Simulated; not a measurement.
Re4+, configuration [Xe] 4f14 5d1 6p2 (not the ground configuration).

All-electron calculation, scalar-relativistic Kohn-Sham, BLYP, spin-polarised, spherical densities, finite nucleus; open shells are filled with parallel spins first (spin-orbit coupling, left out, can overturn this in heavy ions); Fermi nuclear charge, rms radius 5.3698 fm. Program: a radial shooting solver on a logarithmic mesh with Libxc functionals.

Energy parts (eV):
total: -454043.98
kinetic: 501592.77
electron-nucleus: -1119849.96
Hartree: 173177.89
exchange-correlation: -8964.69

Orbitals (lengths in bohr, moments of r in powers of bohr; <r^-3> diverges for s and p1/2; r(max) is where P^2 peaks; r(90%) holds 90 % of the orbital's charge):
| orbital | occ. | eigenvalue (eV) | <r^2> | r(90%) | r(max) | <r^-3> |
|---|---|---|---|---|---|---|
| 1s up | 1 | -71699.75 | 0.0004480 | 0.0329 | 0.01124 | - |
| 1s down | 1 | -71699.71 | 0.0004480 | 0.0329 | 0.01124 | - |
| 2s up | 1 | -12478.94 | 0.006877 | 0.118 | 0.06453 | - |
| 2s down | 1 | -12478.84 | 0.006877 | 0.118 | 0.06453 | - |
| 2p up | 3 | -10900.62 | 0.005707 | 0.111 | 0.05302 | 20800 |
| 2p down | 3 | -10900.52 | 0.005707 | 0.111 | 0.05302 | 20800 |
| 3s up | 1 | -2931.735 | 0.04457 | 0.289 | 0.1820 | - |
| 3s down | 1 | -2931.683 | 0.04457 | 0.289 | 0.1820 | - |
| 3p up | 3 | -2466.145 | 0.04539 | 0.296 | 0.1803 | 4664 |
| 3p down | 3 | -2466.086 | 0.04539 | 0.296 | 0.1803 | 4664 |
| 3d up | 5 | -1937.521 | 0.03763 | 0.278 | 0.1468 | 595.6 |
| 3d down | 5 | -1937.439 | 0.03763 | 0.278 | 0.1468 | 595.6 |
| 4s up | 1 | -655.6067 | 0.2191 | 0.632 | 0.4125 | - |
| 4s down | 1 | -655.4817 | 0.2191 | 0.632 | 0.4126 | - |
| 4p up | 3 | -502.8324 | 0.2497 | 0.681 | 0.4329 | 1091 |
| 4p down | 3 | -502.7081 | 0.2497 | 0.681 | 0.4329 | 1091 |
| 4d up | 5 | -310.9666 | 0.2895 | 0.749 | 0.4431 | 119.8 |
| 4d down | 5 | -310.8185 | 0.2893 | 0.748 | 0.4431 | 119.8 |
| 5s up | 1 | -139.9348 | 1.167 | 1.46 | 0.9334 | - |
| 5s down | 1 | -139.1050 | 1.163 | 1.45 | 0.9322 | - |
| 5p up | 3 | -100.4698 | 1.533 | 1.68 | 1.048 | 175.8 |
| 5p down | 3 | -99.4924 | 1.525 | 1.68 | 1.046 | 177.1 |
| 4f up | 7 | -97.8663 | 0.4111 | 0.946 | 0.4164 | 21.07 |
| 4f down | 7 | -97.6246 | 0.4086 | 0.943 | 0.4164 | 21.13 |
| 5d up | 1 | -53.9992 | 2.674 | 2.27 | 1.309 | 12.49 |
| 5d down | 0 | -52.7351 | 2.628 | 2.25 | 1.304 | 12.73 |
| 6s up | 0 | -45.1537 | 5.829 | 3.22 | 2.152 | - |
| 6s down | 0 | -43.2917 | 5.760 | 3.21 | 2.127 | - |
| 6p up | 2 | -35.1081 | 7.855 | 3.74 | 2.505 | 35.32 |
| 6d up | 0 | -22.5912 | 13.50 | 4.94 | 3.303 | 3.091 |
| 5f up | 0 | -21.5785 | 9.266 | 4.24 | 2.504 | 0.7194 |
| 7p up | 0 | -17.2429 | 26.81 | 6.82 | 4.889 | 12.67 |

The highest occupied level is 6p up at -35.108 eV. The configuration is held as typed, so some empty levels lie below it. The density falls to 0.001 e/bohr^3 at r = 4.07 bohr. Spin moment in Bohr magnetons: 3. The electron density at the nucleus is 1.65e+06 e/bohr^3 (large components only).

The run behind this took 0.32 s (wall time) on one thread (processor not recorded).
